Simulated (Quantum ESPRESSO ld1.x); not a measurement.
The numbers below are computed, except where a source is named.
Isoelectronic series with 14 electrons, each ion in its NIST ground configuration. Code: ld1.x of Quantum ESPRESSO 7.5. Model: Dirac Kohn-Sham, LDA (Slater exchange, Perdew-Zunger correlation), spin-unpolarised, spherical densities, point nucleus; open shells fill j = l - 1/2 first. Total energies (hartree) and mean radii <r> (bohr) (* marks an orbital that is empty in some or all of the ions):

| ion | configuration | E (hartree) | 3p3/2* | 3p1/2 | 3s1/2 | 2p3/2 | 2p1/2 |
|---|---|---|---|---|---|---|---|
| Sn36+ | [Ne] 3s2 3p2 | -5093.94 | 0.2942 | 0.2865 | 0.3012 | 0.1093 | 0.1042 |
| Te38+ | [Ne] 3s2 3p2 | -5549.15 | 0.2805 | 0.2725 | 0.2869 | 0.1046 | 0.09928 |
| Xe40+ | [Ne] 3s2 3p2 | -6025.94 | 0.2680 | 0.2597 | 0.2738 | 0.1003 | 0.09474 |
| Ba42+ | [Ne] 3s2 3p2 | -6524.68 | 0.2566 | 0.2480 | 0.2618 | 0.09627 | 0.09054 |
| Ce44+ | [Ne] 3s2 3p2 | -7045.79 | 0.2460 | 0.2371 | 0.2506 | 0.09257 | 0.08663 |
| Nd46+ | [Ne] 3s2 3p2 | -7589.68 | 0.2362 | 0.2271 | 0.2403 | 0.08912 | 0.08298 |
| Sm48+ | [Ne] 3s2 3p2 | -8156.84 | 0.2272 | 0.2177 | 0.2307 | 0.08592 | 0.07956 |
| Gd50+ | [Ne] 3s2 3p2 | -8747.75 | 0.2188 | 0.2090 | 0.2217 | 0.08292 | 0.07636 |
| Dy52+ | [Ne] 3s2 3p2 | -9362.96 | 0.2110 | 0.2009 | 0.2133 | 0.08012 | 0.07334 |
| Er54+ | [Ne] 3s2 3p2 | -10003.04 | 0.2037 | 0.1933 | 0.2054 | 0.07750 | 0.07050 |
| Yb56+ | [Ne] 3s2 3p2 | -10668.63 | 0.1968 | 0.1861 | 0.1979 | 0.07503 | 0.06781 |
| Hf58+ | [Ne] 3s2 3p2 | -11360.39 | 0.1904 | 0.1793 | 0.1909 | 0.07270 | 0.06526 |
| W60+ | [Ne] 3s2 3p2 | -12079.06 | 0.1843 | 0.1729 | 0.1843 | 0.07050 | 0.06284 |
| Os62+ | [Ne] 3s2 3p2 | -12825.42 | 0.1786 | 0.1669 | 0.1780 | 0.06843 | 0.06053 |
| Pt64+ | [Ne] 3s2 3p2 | -13600.34 | 0.1732 | 0.1611 | 0.1720 | 0.06646 | 0.05833 |
| Hg66+ | [Ne] 3s2 3p2 | -14404.74 | 0.1681 | 0.1557 | 0.1664 | 0.06460 | 0.05623 |
| Pb68+ | [Ne] 3s2 3p2 | -15239.65 | 0.1633 | 0.1505 | 0.1610 | 0.06283 | 0.05422 |
| Po70+ | [Ne] 3s2 3p2 | -16106.16 | 0.1587 | 0.1455 | 0.1558 | 0.06115 | 0.05228 |
| Rn72+ | [Ne] 3s2 3p2 | -17005.51 | 0.1544 | 0.1408 | 0.1509 | 0.05954 | 0.05043 |
| Ra74+ | [Ne] 3s2 3p2 | -17939.02 | 0.1503 | 0.1363 | 0.1461 | 0.05802 | 0.04864 |
| Th76+ | [Ne] 3s2 3p2 | -18908.16 | 0.1463 | 0.1319 | 0.1416 | 0.05656 | 0.04692 |
| U78+ | [Ne] 3s2 3p2 | -19914.57 | 0.1425 | 0.1277 | 0.1372 | 0.05516 | 0.04525 |
| Pu80+ | [Ne] 3s2 3p2 | -20960.06 | 0.1389 | 0.1237 | 0.1330 | 0.05383 | 0.04364 |

Timing: 23 timed runs behind this took 0.58 to 0.67 s of wall time each (median 0.62 s), on one thread (processor not recorded).
